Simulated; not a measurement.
Basis sets compared for GaMe2(k2-BH4) (C₂H₁₀BGa). The state is a singlet with charge 0. Geometry r2SCAN-D4/def2-SVP. The program on 2 threads of AMD EPYC 7R13 on a shared host; times are rough, and most runs start from earlier orbitals.

```tsv
atom	x (Å)	y (Å)	z (Å)
Ga1	0.214	-0.107	0.031
C2	0.148	-1.722	1.129
H3	0.658	-2.561	0.630
H4	-0.891	-2.014	1.340
H5	0.661	-1.552	2.090
C6	1.706	0.833	-0.811
H7	1.349	1.675	-1.422
H8	2.286	0.152	-1.455
H9	2.395	1.226	-0.046
B10	-1.760	0.840	-0.307
H11	-2.753	0.341	0.172
H12	-1.836	1.851	-0.967
H13	-1.218	-0.056	-1.058
H14	-0.961	1.094	0.673
```

Binding counts from free atoms (Ga doublet, C triplet, H doublet, B doublet) in the same basis, without a counterpoise term.

```csv
level,functions,energy (Eh),HOMO (eV),LUMO (eV),binding per atom (eV),wall time
HF/STO-3G,43,-2005.8612,-7.90,5.57,–,0.46 s
PBE-D4/def2-SVP,124,-2031.1421,-6.82,-1.31,3.51,2 s
PBE0-D4/def2-SVP,124,-2031.2182,-8.11,-0.48,3.50,2.8 s
```

(1) Estimate the rows for HF/def2-TZVP, PBE-D4/def2-TZVP (with forces), PBE0-D4/def2-TZVP.

Results:

(1) 
| level | functions | energy (Eh) | HOMO (eV) | LUMO (eV) | binding per atom (eV) | wall time |
| --- | --- | --- | --- | --- | --- | --- |
| HF/def2-TZVP | 201 | -2029.5114 | -11.06 | 2.56 | 2.67 | 2.5 s |
| PBE-D4/def2-TZVP (with forces) | 201 | -2031.5122 | -6.91 | -1.38 | 3.50 | 3.1 s |
| PBE0-D4/def2-TZVP | 201 | -2031.5814 | -8.14 | -0.53 | 3.48 | 3.8 s |
